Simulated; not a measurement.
Reactions of CH₅NSSn, SMILES `N=C[S][SnH3]`.

Gas-phase electronic energies from the program, PBE0-D4/def2-TZVP geometries. CCSD(T)/CBS is the MP2 limit (def2-TZVPP, def2-QZVPP) plus CCSD(T) − MP2 in def2-TZVPP, frozen cores. This one scheme is used for every species. Functionals use def2-TZVPP. Elements past krypton have def2 core potentials. For Sn outer-core shells are correlated without core-valence functions, which leaves a few kJ/mol of doubt a bond. Each species was taken in one conformer, which may not be the lowest. Close contacts that the SMILES don't draw, and that count in the energies: Al···S 2.51 Å in `N=CS[CH2][AlH2]`.

```
                                                                 reaction  CCSD(T)/CBS(def2) (kcal/mol)
              `N=C[S][SnH3]` + `N[SiH2]N` → `N=C[SiH](N)N` + `[SH][SnH3]`                          -5.2
                              `N=C[S][SnH3]` + H–F → `[F][SnH3]` + `N=CS`                           2.0
                      `N=C[S][SnH3]` + `CCCC` → `CC[CH2][SnH3]` + `CSC=N`                          17.7
                `N=C[S][SnH3]` + `OC[SiH2]S` → `S[SiH2][SnH3]` + `N=CSCO`                             ?
`N=C[S][SnH3]` + `[AlH2][CH2][SiH3]` → `[SiH3][SnH3]` + `N=CS[CH2][AlH2]`                          17.0
            `N=C[S][SnH3]` + `B[SiH](C)Cl` → `B[SiH](Cl)[SnH3]` + `CSC=N`                          14.9
                  `N=C[S][SnH3]` + `O=C=NCO` → `O=C=[N][SnH3]` + `N=CSCO`                          -2.5
                     `N=C[S][SnH3]` + `O=CCO` → `O=[CH][SnH3]` + `N=CSCO`                             ?
                         `N=C[S][SnH3]` + `CCN` → `CC[NH][SnH3]` + `N=CS`                          15.9
              `N=C[S][SnH3]` + `OC(F)(F)F` → `FC(F)(F)[O][SnH3]` + `N=CS`                             ?
```

Problem. Fill in the missing values. (Estimate.)

Solution. Computed: `N=C[S][SnH3]` + `OC[SiH2]S` → `S[SiH2][SnH3]` + `N=CSCO`: +10.4 kcal/mol; `N=C[S][SnH3]` + `O=CCO` → `O=[CH][SnH3]` + `N=CSCO`: +28.7 kcal/mol; `N=C[S][SnH3]` + `OC(F)(F)F` → `FC(F)(F)[O][SnH3]` + `N=CS`: +3.8 kcal/mol.

Largest T1 diagnostic: 0.016, for `O=[CH][SnH3]`.

Wall times of runs on species here (2 to 14 atoms): PBE0-D4/def2-TZVPP single point (26 runs), 0.15 to 4.3 s each on 2 to 4 threads; MP2/def2-QZVPP single point (23 runs), 3.5 to 34 s each on 2 to 4 threads, plus one NVIDIA H100 GPU for one of the runs; PBE0-D4/def2-TZVP relaxation (26 runs), 0.76 s to 3 min each on 2 to 4 threads; PBE0-D4/def2-TZVP vibrational analysis (21 runs), 1.2 s to 3.5 min each on 2 to 4 threads. They ran on various AMD EPYC, Arm Neoverse and Intel Xeon processors (where recorded). Some hosts and some GPUs were shared, and the program was a development build.
